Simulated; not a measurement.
Results of a calculation; reference values are marked as such.
All-electron atom: the dubnium ion Db+ in [Rn] 5f14 6d2 7s2. Code: a radial shooting solver on a logarithmic mesh with Libxc functionals. Model: scalar-relativistic Kohn-Sham, LDA (Slater exchange, Perdew-Wang correlation), spin-unpolarised, spherical densities, point nucleus.

Normalised radial functions P(r) = r R(r), r in bohr:

r	5d	6p
0.0005596	0.0000	0.0017
0.0007645	0.0000	0.0027
0.001044	0.0001	0.0043
0.001427	0.0001	0.0070
0.001949	0.0003	0.0112
0.002663	0.0007	0.0180
0.003638	0.0016	0.0285
0.00501	0.0037	0.0449
0.006845	0.0082	0.0684
0.009351	0.0179	0.1005
0.01277	0.0379	0.1396
0.01745	0.0775	0.1781
0.02384	0.1500	0.1972
0.03257	0.2683	0.1665
0.04486	0.4322	0.0536
0.06128	0.5757	-0.1224
0.08372	0.5651	-0.2595
0.1144	0.2398	-0.1907
0.1563	-0.3692	0.1197
0.2135	-0.8207	0.3664
0.2916	-0.5182	0.1419
0.4016	0.5345	-0.4003
0.5487	1.3584	-0.4597
0.7496	1.2828	0.1958
1.024	0.6793	0.8717
1.399	0.2102	0.9652
1.911	0.0357	0.6086
2.611	0.0029	0.2366
3.596	0.0001	0.0513
4.912	0.0000	0.0058
6.711	0.0000	0.0003
9.168	0.0000	0.0000

5d: eigenvalue -189.89 eV, 2 radial nodes at r = 0.131, 0.346 bohr, <r> = 0.675 bohr, 90 % of the charge inside 0.977 bohr. 6p: eigenvalue -45.846 eV, 4 radial nodes at r = 0.0497, 0.141, 0.318, 0.695 bohr, <r> = 1.41 bohr, 90 % of the charge inside 2.03 bohr.

Cost: the calculation behind this needed 0.23 s on one thread (processor not recorded).
